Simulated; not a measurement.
Effect of the nuclear size on the bohrium ion Bh+, [Rn] 5f14 6d4 7s2. All-electron calculation, Dirac Kohn-Sham, relativistic LDA (MacDonald-Vosko exchange, VWN5 correlation), spin-unpolarised, spherical densities, finite nucleus; open shells are shared between the two j in proportion to 2j + 1; Fermi nuclear charge, rms radius 5.97 fm. Program: a radial shooting solver on a logarithmic mesh with Libxc functionals. The rms radius is varied about that value; shifts are against it.

| rms radius (fm) | total energy shift (eV) | density at nucleus (e/bohr^3) | 1s1/2 shift (meV) | 2s1/2 shift (meV) | 6s1/2 shift (meV) | 6p1/2 shift (meV) | 7s1/2 shift (meV) | 6d5/2 shift (meV) | 7p1/2 (empty) shift (meV) |
|---|---|---|---|---|---|---|---|---|---|
| 5.1191 | -424 | 2.492e+07 | -154000 | -30800 | -129 | -8.51 | -13.7 | 6.58 | 1.42 |
| 5.6388 | -167 | 2.302e+07 | -60800 | -12200 | -51.1 | -3.38 | -5.41 | 2.60 | 0.561 |
| 5.9733 | 0 | 2.196e+07 | 0.000 | 0.000 | 0.000 | 0.000 | 0.000 | 0.000 | 0.000 |
| 6.4751 | 254 | 2.055e+07 | 92400 | 18500 | 77.5 | 5.17 | 8.21 | -3.95 | -0.848 |
| 6.6244 | 331 | 2.017e+07 | 120000 | 24000 | 101 | 6.74 | 10.7 | -5.14 | -1.10 |

Slopes of the eigenvalues against <r^2> in GHz/fm^2, as finite differences over the two radii next to the reference (eigenvalue slopes, not the field-shift constants of lines): 1s1/2 3660000, 2s1/2 730000, 6s1/2 3070, 6p1/2 204, 7s1/2 325, 6d5/2 -156, 7p1/2 (empty) -33.6.

Timing: 5 timed runs behind this took 0.32 to 0.35 s of wall time each (median 0.33 s), on one thread (processor not recorded).
